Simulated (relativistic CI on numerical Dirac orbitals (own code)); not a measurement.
**Electric-dipole transitions in Cn87+**

Computed by Dirac-Coulomb-Breit CI, separate exchange-only KLI orbitals for each configuration, a model potential for QED, unscaled Slater integrals (own radial code, finite nucleus).

Configuration list (outside the closed core [Ne]): 3s2 3p6 3d7, 3s2 3p5 3d8, 3s2 3p4 3d9, 3s 3p6 3d8, 3p6 3d9, 3s2 3p6 3d6 4s, 3s 3p5 3d9, 3s2 3p6 3d6 4p, 3s2 3p6 3d6 4d, 3s2 3p4 3d8 4s, 3s2 3p5 3d7 4s, 3s2 3p6 3d6 4f, 3s2 3p6 3d5 4s2, 3s2 3p4 3d8 4p, 3s2 3p5 3d7 4p, 3s2 3p6 3d5 4s 4p, 3s2 3p4 3d8 4d, 3s 3p5 3d8 4s, 3s2 3p6 3d5 4s 4d, 3s2 3p5 3d7 4d, 3s2 3p6 3d6 5s, 3s2 3p6 3d5 4p2, 3s2 3p5 3d6 4s2, 3s2 3p5 3d7 4f, 3s2 3p6 3d6 5p, 3s 3p6 3d7 4s, 3s2 3p6 3d6 5d, 3s2 3p6 3d6 5f, 3s 3p5 3d8 4d, 3s 3p6 3d7 4p, 3p6 3d8 4s, 3s2 3p5 3d7 5s, 3p6 3d8 4p, 3p6 3d7 4s2. Levels of other configurations are missing.

```
λ vac (nm)                        Lower                          Upper   A (s⁻¹)        gf  Branching (%)
   0.23249      3s2 3p6 3d7 2H_11/2 [7]   3s2 3p5 3d7 4s 2G°_9/2 [346]  1.67e+14  1.36e+00           94.5
   0.23306       3s2 3p6 3d7 4F_9/2 [1]   3s2 3p5 3d7 4s 2F°_7/2 [194]  1.85e+14  1.21e+00           96.2
   0.23315      3s2 3p6 3d7 2H_11/2 [7]  3s2 3p5 3d7 4s 4G°_11/2 [340]  9.81e+13  9.60e-01           87.6
   0.23344       3s2 3p6 3d7 4F_9/2 [1]   3s2 3p5 3d7 4s 4F°_9/2 [191]  1.30e+14  1.06e+00           95.3
   0.23448       3s2 3p6 3d7 4F_9/2 [5]   3s2 3p5 3d7 4s 2G°_9/2 [319]  1.35e+14  1.11e+00           78.0
   0.23467      3s2 3p6 3d7 2H_11/2 [7]  3s2 3p5 3d7 4s 2H°_11/2 [325]  1.61e+14  1.60e+00           85.2
   0.23546      3s2 3p6 3d7 2F_7/2 [10]   3s2 3p5 3d7 4s 2G°_9/2 [324]  1.37e+14  1.14e+00           75.6
   0.23556       3s2 3p6 3d7 4F_9/2 [1]   3s2 3p5 3d7 4s 2G°_9/2 [183]  1.43e+14  1.19e+00           98.2
   0.23565       3s2 3p6 3d7 4P_5/2 [8]   3s2 3p5 3d7 4s 4D°_7/2 [311]  1.80e+14  1.20e+00           86.7
   0.23567       3s2 3p6 3d7 4F_7/2 [4]   3s2 3p5 3d7 4s 4G°_9/2 [299]  9.67e+13  8.05e-01           96.8
   0.23571      3s2 3p6 3d7 2H_11/2 [7]  3s2 3p5 3d7 4s 2I°_13/2 [308]  1.87e+14  2.18e+00           99.5
   0.23592       3s2 3p6 3d7 2D_5/2 [3]   3s2 3p5 3d7 4s 2F°_7/2 [189]  1.76e+14  1.17e+00           96.0
   0.23601       3s2 3p6 3d7 4F_7/2 [4]   3s2 3p5 3d7 4s 4G°_9/2 [297]  1.10e+14  9.21e-01           84.6
   0.23601       3s2 3p6 3d7 4F_9/2 [1]  3s2 3p5 3d7 4s 4G°_11/2 [180]  1.20e+14  1.20e+00           99.0
   0.23611       3s2 3p6 3d7 4F_9/2 [5]  3s2 3p5 3d7 4s 4G°_11/2 [298]  1.62e+14  1.63e+00           91.1
   0.23632       3s2 3p6 3d7 4F_9/2 [1]  3s2 3p5 3d7 4s 4G°_11/2 [177]  1.28e+14  1.29e+00           99.5
   0.23651       3s2 3p6 3d7 2P_3/2 [2]   3s2 3p5 3d7 4s 2D°_5/2 [184]  1.17e+14  5.90e-01           98.6
   0.25450       3s2 3p6 3d7 4F_9/2 [1]  3s2 3p6 3d6 4p 2H°_11/2 [126]  8.82e+13  1.03e+00           99.8
   0.25457       3s2 3p6 3d7 4F_9/2 [1]   3s2 3p6 3d6 4p 4F°_9/2 [124]  7.93e+13  7.71e-01           99.8
   0.25491      3s2 3p6 3d7 2H_11/2 [7]  3s2 3p6 3d6 4p 2H°_11/2 [214]  9.98e+13  1.17e+00           70.7
   0.25495       3s2 3p6 3d7 4F_9/2 [1]   3s2 3p6 3d6 4p 4D°_7/2 [118]  6.66e+13  5.19e-01           91.6
   0.35824      3s2 3p6 3d7 2H_9/2 [15]       3s2 3p5 3d8 2F°_7/2 [86]  1.51e+14  2.33e+00           54.6
   0.35962      3s2 3p6 3d7 2G_7/2 [16]       3s2 3p5 3d8 2D°_5/2 [85]  1.33e+14  1.55e+00           48.9
   0.36037       3s2 3p6 3d7 4F_9/2 [5]       3s2 3p5 3d8 2G°_9/2 [61]  6.88e+13  1.34e+00           28.0
   0.36040     3s2 3p5 3d8 2G°_9/2 [39]       3s2 3p4 3d9 2F_7/2 [150]  1.87e+14  2.92e+00           61.5
   0.36100       3s2 3p6 3d7 4F_7/2 [4]       3s2 3p5 3d8 4D°_7/2 [60]  6.41e+13  1.00e+00           27.8
   0.36129    3s2 3p5 3d8 2H°_11/2 [32]       3s2 3p4 3d9 2G_9/2 [146]  2.20e+14  4.30e+00           71.5
   0.36168      3s2 3p6 3d7 2H_11/2 [7]       3s2 3p5 3d8 2G°_9/2 [61]  1.54e+14  3.02e+00           62.7
   0.36182       3s2 3p6 3d7 4F_9/2 [5]       3s2 3p5 3d8 4D°_7/2 [60]  6.32e+13  9.92e-01           27.3
   0.36198      3s2 3p6 3d7 2F_7/2 [10]       3s2 3p5 3d8 2F°_5/2 [63]  1.25e+14  1.47e+00           51.5
   0.36343       3s2 3p6 3d7 4P_5/2 [8]       3s2 3p5 3d8 4D°_7/2 [60]  7.86e+13  1.24e+00           34.0
   0.36403      3s2 3p6 3d7 2H_9/2 [15]       3s2 3p5 3d8 2H°_9/2 [80]  9.23e+13  1.83e+00           82.2
   0.37920     3s2 3p5 3d8 2F°_7/2 [21]         3s 3p6 3d8 2D_5/2 [75]  1.31e+14  1.69e+00           49.0
   0.37943    3s2 3p5 3d8 4G°_11/2 [19]         3s 3p6 3d8 4F_9/2 [70]  1.65e+14  3.57e+00           61.8
   0.38007     3s2 3p5 3d8 4G°_9/2 [29]        3s 3p6 3d8 4F_7/2 [112]  1.41e+14  2.44e+00           58.7
   0.95797  3s2 3p6 3d6 4p 2G°_9/2 [74]   3s2 3p6 3d6 4d 2H_11/2 [283]  3.17e+13  5.23e+00           99.6
    1.0055   3s2 3p6 3d6 4s 4F_9/2 [65]  3s2 3p6 3d6 4p 4G°_11/2 [228]  2.92e+13  5.32e+00           91.1
    1.0091  3s2 3p6 3d6 4s 4H_13/2 [92]  3s2 3p6 3d6 4p 4I°_15/2 [381]  2.80e+13  6.84e+00          100.0
    1.0645       3s2 3p6 3d7 4F_9/2 [1]       3s2 3p5 3d8 2F°_7/2 [24]  1.36e+13  1.84e+00           89.6
    1.0716       3s2 3p6 3d7 4F_7/2 [4]       3s2 3p5 3d8 2D°_5/2 [37]  6.62e+12  6.84e-01           56.9
    1.0758       3s2 3p6 3d7 4F_9/2 [5]       3s2 3p5 3d8 2G°_7/2 [38]  1.08e+13  1.50e+00           81.4
    1.0804       3s2 3p6 3d7 2D_5/2 [3]       3s2 3p5 3d8 2P°_3/2 [27]  1.02e+13  7.13e-01           71.5
    1.0827      3s2 3p6 3d7 2H_11/2 [7]       3s2 3p5 3d8 2G°_9/2 [39]  1.11e+13  1.95e+00           85.0
    1.0965       3s2 3p6 3d7 2D_5/2 [3]       3s2 3p5 3d8 2D°_5/2 [26]  6.99e+12  7.56e-01           84.2
    1.1088       3s2 3p6 3d7 4F_9/2 [1]       3s2 3p5 3d8 4F°_9/2 [22]  6.90e+12  1.27e+00           98.1
```

Terms are leading LS components. Brackets give the number of a level in order of energy, since labels repeat. The list gives strong lines, with weight on those to low levels, without lines whose two gauges differ by over a factor of 2.5, among the lowest 400 of 9845 levels, so that lines to higher ones, which can be the strongest, are missing. Levels whose partners in the same complex of configurations lie outside the list can be far off, and so can their lines. Rates are taken at the computed energies, electric ones in the length gauge.

At this charge energies of transitions that change n are usually good to better than 1 %, and those within a shell (Δn = 0) to a few per cent.

LS names give the leading component of a level, which can be under half, so a name can repeat, a term be missing and a line seem to break the LS rules.

Time and hardware: the calculation behind this took 17 s of wall time on one thread (processor not recorded).
